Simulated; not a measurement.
Reactions of CH2GaN, SMILES `N#[C][GaH2]`.

Gas-phase electronic energies from the program, PBE0-D4/def2-TZVP geometries. CCSD(T)/CBS adds triple-zeta CCSD(T) − MP2 to the extrapolated MP2 energy (def2 sets, frozen cores). This one scheme is used for every species, atoms too. Functionals use def2-TZVPP. B3LYP here is the variant with VWN-RPA as its local correlation; programs differ in this. No spin–orbit coupling; open shells (•) take unrestricted orbitals. Spin–orbit coupling would lower the free atoms: a little for C; clearly for Ga. Elements past krypton have def2 core potentials. Bonds to Br, Ga, In are less sure, by a few kJ/mol each and by 10 to 20 or more in all where they break to atoms, as the def2 sets lack core-valence functions. Scalar relativity is left out up to krypton. One conformer a species, not always the lowest. Close contacts that the SMILES don't draw, and that count in the energies: Ga···O 2.22 Å in `CO[CH2][AlH][GaH2]`.

```json
{"reaction": "`N#[C][GaH2]` + H₂O → `N#CO` + `[GaH3]`", "CCSD(T)/CBS(def2) (kJ/mol)": "154"}
{"reaction": "`N#[C][GaH2]` + `C=CN(C)[SiH2]Cl` → `N#[C][GaH][Cl]` + `C=CN(C)[SiH3]`", "CCSD(T)/CBS(def2) (kJ/mol)": "-6"}
{"reaction": "`N#[C][GaH2]` + HBr → `[GaH2][Br]` + `C#N`", "CCSD(T)/CBS(def2) (kJ/mol)": "-88"}
{"reaction": "`N#[C][GaH2]` + `CN[SiH3]` → `CN[SiH2][GaH2]` + `C#N`", "CCSD(T)/CBS(def2) (kJ/mol)": "?"}
{"reaction": "`N#[C][GaH2]` + `[OH][In]([F])[F]` → `N#[C][GaH][OH]` + `[F][InH][F]`", "CCSD(T)/CBS(def2) (kJ/mol)": "-60"}
{"reaction": "`N#[C][GaH2]` + `BN[SiH](C)C` → `C[SiH](C)[NH][GaH2]` + `BC#N`", "CCSD(T)/CBS(def2) (kJ/mol)": "78"}
{"reaction": "`N#[C][GaH2]` + ethanol → `CC[O][GaH2]` + `C#N`", "CCSD(T)/CBS(def2) (kJ/mol)": "?"}
{"reaction": "`N#[C][GaH2]` + `[OH][AlH2]` → `[AlH2][O][GaH2]` + `C#N`", "CCSD(T)/CBS(def2) (kJ/mol)": "-29"}
{"reaction": "`N#[C][GaH2]` + `CO[CH2][AlH2]` → `CO[CH2][AlH][GaH2]` + `C#N`", "CCSD(T)/CBS(def2) (kJ/mol)": "4"}
{"reaction": "`N#[C][GaH2]` → C• + Ga• + 2 H• + N•", "CCSD(T)/CBS(def2) (kJ/mol)": "?"}
```

Task: Fill in the missing values. (Best estimate.)

Result: Computed: `N#[C][GaH2]` + `CN[SiH3]` → `CN[SiH2][GaH2]` + `C#N`: +41.8 kJ/mol; `N#[C][GaH2]` + ethanol → `CC[O][GaH2]` + `C#N`: -11.8 kJ/mol; `N#[C][GaH2]` → C• + Ga• + 2 H• + N•: +1717.1 kJ/mol.

Largest T1 diagnostic: 0.018, for `[OH][In]([F])[F]`.

Wall-clock times of runs on species here (2 to 15 atoms): PBE0-D4/def2-TZVPP single point (24 runs), 0.2 to 9 s each on 2 to 4 threads, plus one NVIDIA H100 GPU for 2 of the runs; CCSD(T)/def2-TZVPP single point (24 runs), 0.3 s to 12 min each on 2 to 4 threads, plus one NVIDIA H100 GPU for 5 of the runs; PBE0-D4/def2-TZVP relaxation (24 runs), 0.8 to 73 s each on 2 to 4 threads, plus one NVIDIA H100 GPU for 4 of the runs; PBE0-D4/def2-TZVP vibrational analysis (24 runs), 0.8 s to 4.5 min each on 2 to 4 threads, plus one NVIDIA H100 GPU for 4 of the runs. They ran on various AMD EPYC, Arm Neoverse and Intel Xeon processors (where recorded). Some hosts and some GPUs were shared, so the times are rough. The program was a development build.
